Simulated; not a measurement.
The nuclear charge of the radon ion Rn+ is varied continuously with 85 electrons held in [Hg] 6p5. Method: Dirac Kohn-Sham, BLYP, spin-unpolarised, spherical densities, point nucleus; open shells fill j = l - 1/2 first; computed with a radial shooting solver on a logarithmic mesh with Libxc functionals. By the Hellmann-Feynman theorem dE/dZ = E(electron-nucleus)/Z, the electronic potential at the nucleus.

Z,E (hartree),E(electron-nucleus)/Z (hartree),HOMO,e(HOMO) (eV),<r> HOMO (bohr)
85.6,-23343.1780,-694.651,6p3/2,-10.785,2.569
85.8,-23482.3794,-697.365,6p3/2,-12.649,2.509
86,-23622.1243,-700.085,6p3/2,-14.578,2.455
86.2,-23762.4137,-702.811,6p3/2,-16.570,2.404
86.4,-23903.2490,-705.544,6p3/2,-18.623,2.357
86.6,-24044.6316,-708.283,6p3/2,-20.733,2.313
86.8,-24186.5627,-711.029,6p3/2,-22.899,2.272
87,-24329.0437,-713.782,6p3/2,-25.120,2.233

The central difference of E at Z = 86 is -700.086 hartree, to compare with the third column; the second derivative is -13.6 hartree.

Cost: 8 timed runs behind this took 0.27 to 0.3 s of wall time each (median 0.28 s), on one thread (processor not recorded).
